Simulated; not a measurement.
The numbers below are computed, except where a source is named.
Polarisability of the molybdenum ion Mo4+, [Kr] 4d2, at imaginary frequency. Level of theory: scalar-relativistic Kohn-Sham, LDA (Slater exchange, Perdew-Wang correlation), spin-polarised, spherical densities, finite nucleus; open shells are filled with parallel spins first (spin-orbit coupling, left out, can overturn this in heavy ions); Fermi nuclear charge, rms radius 4.4091 fm (a radial shooting solver on a logarithmic mesh with Libxc functionals). Response by self-consistent Sternheimer equations with the Hartree and adiabatic LDA kernel, the relativistic mass of each level held fixed and spin-orbit coupling left out.

w (hartree),alpha1(iw) (bohr^3)
0.00266,3.711
0.0143,3.711
0.0360,3.707
0.0697,3.696
0.118,3.668
0.186,3.608
0.280,3.490
0.413,3.283
0.605,2.955
0.892,2.482
1.35,1.870
2.12,1.187
3.59,0.5915
6.94,0.2223
17.5,0.05656

Static values: alpha1 = 3.711 bohr^3 (0.5500 angstrom^3; uncoupled 5.422). C6 = 14.16, triple-dipole C9 = 37.10 atomic units. One-pole (London) frequency 4 C6 / (3 alpha1^2) = 1.370 hartree, against 1.735 for minus the highest occupied eigenvalue.

The run behind this took 0.89 s (wall time) on one thread (processor not recorded).
